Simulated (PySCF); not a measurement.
How do the members of this family differ from one of them?

PySCF, wB97X-D/def2-SVPD, density fitting, gas phase; each molecule at its own PBE0-D3(BJ)/def2-SVP geometry, one conformer. Singlet excitations by full TDDFT with frozen cores, triplets by Tamm–Dancoff TDDFT and ionisation energies by ΔSCF, from the lowest of the holes tried. 

Torsions of the conformers computed, which needn't be the lowest (atom-mapped SMILES):
- `[BH2:1][CH2:2][O:3][CH3:4]`: B1–C2–O3–C4 -177°
- `[BH2:1][CH2:2][CH2:3][CH3:4]`: B1–C2–C3–C4 -179°
- `[BH2:1][S:2][C:3]([F:4])([F:5])[F:6]`: B1–S2–C3–F4 60°
- `[BH2:1][CH2:2][C:3]([F:4])([F:5])[F:6]`: B1–C2–C3–F4 61°
- `[BH2:1][CH2:2][CH:3]=[CH2:4]`: B1–C2–C3–C4 -130°

Reference: `BCC` (C2H7B), with HOMO energy -10.72 eV, LUMO energy 0.72 eV, lowest singlet excitation 5.90 eV, lowest triplet excitation 5.33 eV, mean polarisability 41.5 au, dipole moment 0.68 D and vertical ionisation energy 11.23 eV.

Changes against it:

```csv
molecule,Δ HOMO energy (eV),Δ LUMO energy (eV),Δ lowest singlet excitation (eV),Δ lowest triplet excitation (eV),Δ mean polarisability (au),Δ dipole moment (D),Δ vertical ionisation energy (eV)
BC(C)C,+0.49,+0.06,-0.16,-0.10,+12.0,-0.02,-0.65
BN[SiH3],+0.33,+1.02,+1.04,+0.90,+10.0,+0.71,-0.49
BSC(F)(F)F,-0.14,-0.69,+0.43,-0.31,+9.0,+0.36,+0.15
BC[SiH3],-0.22,-0.24,+0.08,+0.10,+15.0,+0.22,+0.04
BBr (BBrH2),+0.60,-0.85,-1.18,-0.90,-4.4,-0.05,-0.38
BS[SiH3],+0.65,-0.42,-0.26,-0.62,+22.8,+0.47,-0.78
BCC(F)(F)F,-1.01,-0.62,+0.15,+0.10,+0.2,+1.60,+1.18
BB(C)C,+1.12,-0.25,-1.22,-1.30,+14.4,+0.01,-1.29
BSC (CH5BS),+1.02,+0.02,+0.20,-0.76,+8.6,+1.06,-1.05
BC#CC,+1.42,-0.89,-2.08,-1.78,+12.6,+1.48,-1.52
BCC=C,+1.60,-0.03,-0.50,-0.87,+12.2,-0.18,-1.74
```

Rows whose labels were lost:

```json
{"row": "P", "Δ HOMO energy (eV)": "-0.01", "Δ LUMO energy (eV)": "0.00", "Δ lowest singlet excitation (eV)": "+0.02", "Δ lowest triplet excitation (eV)": "+0.02", "Δ mean polarisability (au)": "+12.1", "Δ dipole moment (D)": "-0.04", "Δ vertical ionisation energy (eV)": "-0.15"}
{"row": "Q", "Δ HOMO energy (eV)": "+1.20", "Δ LUMO energy (eV)": "-0.11", "Δ lowest singlet excitation (eV)": "-0.18", "Δ lowest triplet excitation (eV)": "+0.14", "Δ mean polarisability (au)": "+5.2", "Δ dipole moment (D)": "+0.90", "Δ vertical ionisation energy (eV)": "-1.22"}
{"row": "R", "Δ HOMO energy (eV)": "+0.76", "Δ LUMO energy (eV)": "-1.30", "Δ lowest singlet excitation (eV)": "-0.53", "Δ lowest triplet excitation (eV)": "-2.04", "Δ mean polarisability (au)": "+2.6", "Δ dipole moment (D)": "+0.27", "Δ vertical ionisation energy (eV)": "-0.74"}
```

Which row belongs to which of `BCOC` (C2H7BO), `BCCC` (C3H9B) and `BC(F)=C(F)F`?

P = `BCCC` (C3H9B), Q = `BCOC` (C2H7BO) and R = `BC(F)=C(F)F`. P and Q are told apart most clearly by the HOMO energy (-0.01 against +1.20 eV); P and R are told apart most clearly by the lowest triplet excitation (+0.02 against -2.04 eV); Q and R are told apart most clearly by the lowest triplet excitation (+0.14 against -2.04 eV); P comes close to the labelled row of `BC[SiH3]` in every column.

Which row has the smallest HOMO–LUMO gap and which the largest, and does the HOMO or the LUMO shift more there?

Smallest, counted from the reference: `BC#CC`, -2.31 eV (HOMO +1.42, LUMO -0.89), the larger shift being that of the HOMO. Largest: `BN[SiH3]`, +0.69 eV (HOMO +0.33, LUMO +1.02), the larger shift being that of the LUMO.

Fit a straight line for the change of the lowest singlet excitation against that of the lowest triplet excitation over the labelled rows, and test it on P, Q and R.

Over the 11 labelled rows the slope is 1.06 eV/eV, the intercept +0.22 eV, r = 0.90 and the standard error 0.41 eV. P: predicted +0.24, computed +0.02 eV; Q: predicted +0.37, computed -0.18 eV; R: predicted -1.95, computed -0.53 eV. The mean miss is 0.73 eV, against 0.23 eV for guessing the labelled rows' mean: the line is of no use for them.

Timing: 15 timed runs behind this (TDDFT wB97X-D/def2-SVPD; inputs of 4 to 13 atoms) took 7.8 to 81 s of wall time each (median 29 s), on one thread (processor not recorded).
